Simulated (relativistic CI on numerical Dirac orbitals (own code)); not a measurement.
**Electric-dipole lines of Ra LIV**

Calculated at this level of theory: Dirac-Coulomb-Breit CI, orbitals from a KLI potential per configuration, model QED, unscaled Slater integrals (own radial code, finite nucleus).

Configuration list (outside the closed core [Ar] 3d10): 4s2 4p5, 4s 4p6, 4s2 4p4 4d, 4s2 4p4 4f, 4s 4p5 4d, 4s 4p5 4f, 4s2 4p3 4d 4f, 4p6 4d, 4s 4p4 4d2, 4p6 4f, 4s 4p4 4f2, 4p5 4d 4f, 4s2 4p4 5s, 4s2 4p4 5p, 4s2 4p3 4f 5s, 4p6 5s, 4s 4p4 4d 5s, 4s2 4p4 5d, 4s 4p5 5s, 4s2 4p4 5f, 4s 4p5 5p, 4s2 4p4 5g, 4p5 4f 5s, 4s 4p5 5d, 4s 4p5 5f, 4s2 4p4 6s, 4s 4p5 5g, 4s2 4p3 4d2, 4s2 4p2 4d3, 4s2 4p2 4d2 4f, 4s 4p3 4d3, 4s 4p3 4d2 4f, 4s2 4p2 4d2 5s, 4p5 4d2, 4p4 4d3, 4p4 4d2 4f, 4p4 4d2 5s, 4p5 4d 5s, 4p4 4d 4f 5s, 4p4 4d 5s2, 4s2 4p3 5s2, 4s2 4p2 4d 5s2, 4s2 4p2 4f 5s2, 4s 4p3 4d 5s2, 4s 4p3 4f 5s2. Double excitations out of closed p, d and f shells are left out; levels of such configurations are missing from the list, as are those of other unlisted configurations, and high levels can miss mixing partners. These lack a partner that the ground configuration has and come out too high: 4s2 4p4 5p, 4s2 4p4 5d, 4s 4p5 5s, 4s2 4p4 5f, 4s 4p5 5p.

| λ vac (Å) | Lower | Upper | A (s⁻¹) | E lower (eV) | E upper (eV) |
| --- | --- | --- | --- | --- | --- |
| 26.069 | 4s2 4p4 4d 2D_3/2 [6] | 4s2 4p3 4d2 2D°_3/2 [112] | 8.04e+12 | 217.559 | 693.157 |
| 26.091 | 4s2 4p4 4d 4D_5/2 [3] | 4s2 4p3 4d2 4D°_3/2 [98] | 5.73e+12 | 204.132 | 679.326 |
| 26.151 | 4s2 4p4 4d 2F_7/2 [5] | 4s2 4p3 4d2 2D°_5/2 [102] | 5.91e+12 | 206.485 | 680.593 |
| 26.192 | 4s2 4p4 4d 2F_7/2 [5] | 4s2 4p3 4d2 2F°_7/2 [100] | 6.88e+12 | 206.485 | 679.860 |
| 26.218 | 4s2 4p4 4d 4F_9/2 [9] | 4s2 4p3 4d2 4D°_7/2 [160] | 6.52e+12 | 251.831 | 724.720 |
| 26.316 | 4s2 4p4 4d 4D_5/2 [3] | 4s2 4p3 4d2 2D°_5/2 [94] | 2.96e+12 | 204.132 | 675.265 |
| 26.323 | 4s2 4p4 4d 2F_7/2 [8] | 4s2 4p3 4d2 4P°_5/2 [151] | 6.44e+12 | 250.417 | 721.437 |
| 26.406 | 4s2 4p4 4d 4F_9/2 [9] | 4s2 4p3 4d2 4F°_9/2 [150] | 3.39e+12 | 251.831 | 721.354 |
| 26.477 | 4s2 4p4 4d 2D_5/2 [11] | 4s2 4p3 4d2 2D°_5/2 [180] | 5.57e+12 | 268.767 | 737.035 |
| 26.529 | 4s2 4p4 4d 2F_7/2 [8] | 4s2 4p3 4d2 4F°_7/2 [143] | 4.34e+12 | 250.417 | 717.775 |
| 26.547 | 4s2 4p4 4d 2F_7/2 [8] | 4s2 4p3 4d2 2G°_9/2 [142] | 3.81e+12 | 250.417 | 717.452 |
| 26.553 | 4s2 4p5 2P°_3/2 [1] | 4s2 4p4 4d 2S_1/2 [30] | 7.87e+12 | 0.000 | 466.934 |
| 26.571 | 4s2 4p4 4d 4F_9/2 [9] | 4s2 4p3 4d2 4G°_11/2 [145] | 4.67e+12 | 251.831 | 718.450 |
| 26.623 | 4s2 4p5 2P°_3/2 [1] | 4s2 4p4 4d 2P_3/2 [27] | 5.07e+12 | 0.000 | 465.708 |
| 26.668 | 4s2 4p5 2P°_3/2 [1] | 4s2 4p4 4d 2D_5/2 [26] | 5.30e+12 | 0.000 | 464.917 |
| 39.649 | 4s2 4p4 4d 2G_7/2 [23] | 4s2 4p4 4f 2H°_9/2 [210] | 2.62e+12 | 443.415 | 756.118 |
| 40.208 | 4s2 4p4 4d 2F_7/2 [5] | 4s2 4p4 4f 2G°_9/2 [55] | 1.96e+12 | 206.485 | 514.838 |
| 44.303 | 4s2 4p5 2P°_3/2 [1] | 4s2 4p4 4d 2D_5/2 [13] | 1.38e+12 | 0.000 | 279.855 |
| 45.028 | 4s2 4p4 4d 4F_9/2 [9] | 4s2 4p4 4f 4G°_11/2 [62] | 9.38e+11 | 251.831 | 527.183 |
| 45.160 | 4s2 4p4 4d 2D_5/2 [13] | 4s2 4p3 4d2 2F°_7/2 [69] | 1.73e+12 | 279.855 | 554.399 |

Terms are leading LS components. Brackets give the number of a level in order of energy, since labels repeat. The list gives strong lines, with weight on those to low levels, without lines whose two gauges differ by over a factor of 2.5, among the lowest 400 of 9444 levels, so that lines to higher ones, which can be the strongest, are missing. Levels whose partners in the same complex of configurations lie outside the list can be far off, and so can their lines. Rates are taken at the computed energies, electric ones in the length gauge.

At this charge energies of transitions that change n are usually good to better than 1 %, and those within a shell (Δn = 0) to a few per cent.

LS names give the leading component of a level, which can be under half, so a name can repeat, a term be missing and a line seem to break the LS rules.

Timing: the calculation behind this took 19 s of wall time on one thread of AMD EPYC 7R43 (Zen 3). The host was shared with other jobs, which can slow a run.
